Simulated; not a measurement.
Results of a calculation; reference values are marked as such.
Pa X, configuration [Hg] 6p2 (the NIST ground configuration). Code: a radial shooting solver on a logarithmic mesh with Libxc functionals. Model: scalar-relativistic Kohn-Sham, r2SCAN, spin-polarised, spherical densities, finite nucleus; open shells are filled with parallel spins first (spin-orbit coupling, left out, can overturn this in heavy ions); meta-GGA in the generalised Kohn-Sham scheme; Fermi nuclear charge, rms radius 5.6995 fm.

Unscreened Slater integrals over Kohn-Sham orbitals (cm^-1). They are taken over the spin-up orbitals.

\begin{tabular}{lr}
integral & value \\ \hline
F0(6p,6p) & 124350 \\
F2(6p,6p) & 68879 \\
F0(6p,6s) & 131570 \\
G1(6p,6s) & 85327 \\
F0(6p,5d) & 147960 \\
F2(6p,5d) & 54899 \\
G1(6p,5d) & 17039 \\
G3(6p,5d) & 16665 \\
F0(6p,5p) & 151750 \\
F2(6p,5p) & 48569 \\
G0(6p,5p) & 8979.1 \\
G2(6p,5p) & 12521 \\
F0(6s,6s) & 141140 \\
F0(6s,5d) & 163770 \\
G2(6s,5d) & 29444 \\
F0(6s,5p) & 168680 \\
G1(6s,5p) & 15975 \\
F0(5d,5d) & 222000 \\
F2(5d,5d) & 118140 \\
F4(5d,5d) & 80626 \\
F0(5d,5p) & 237590 \\
F2(5d,5p) & 124690 \\
G1(5d,5p) & 155530 \\
G3(5d,5p) & 98250 \\
F0(5p,5p) & 258050 \\
F2(5p,5p) & 139600 \\
\end{tabular}

Derived for the open shells (J is the average intra-shell exchange parameter used in DFT+U). 6p: J = F2/5 = 13780 cm^-1.

The run behind this took 0.35 s of wall time on one thread (processor not recorded).
